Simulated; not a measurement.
Cartesian coordinates in Å:
```
C -0.200 1.544 0.813
C -0.035 0.271 0.143
C 0.103 -0.794 -0.418
Zn 0.313 -2.420 -1.275
Cl 0.551 -4.258 -2.243
H -1.141 2.018 0.523
H -0.207 1.414 1.898
H 0.616 2.226 0.559
```

The species carries charge 0 and has multiplicity 1.

List the ωB97M-V/def2-TZVPP orbital energies in eV. (An estimate is asked.)

Computed: Occupied: -9466.24, -2771.41, -1157.45, -1017.89, -1017.89, -1017.80, -282.14, -281.69, -281.03, -261.78, -199.24, -199.14, -199.14, -137.32, -92.68, -92.68, -92.57, -24.97, -24.75, -22.31, -18.41, -18.00, -18.00, -17.92, -17.92, -15.97, -14.81, -14.81, -13.50, -12.39, -11.25, -11.25, -10.01, -10.01. Lowest empty: 0.92, 0.92, 1.22, 2.42, 3.51, 3.63, 3.63, 4.67.

Wall-clock times of runs on this molecule (8 atoms): B97M-V/def2-TZVPP single point, 9 s; wB97M-V/def2-TZVPP single point, 11 s. They ran on 4 threads of Arm Neoverse V2. The hosts were shared with other jobs. The program was a development build.
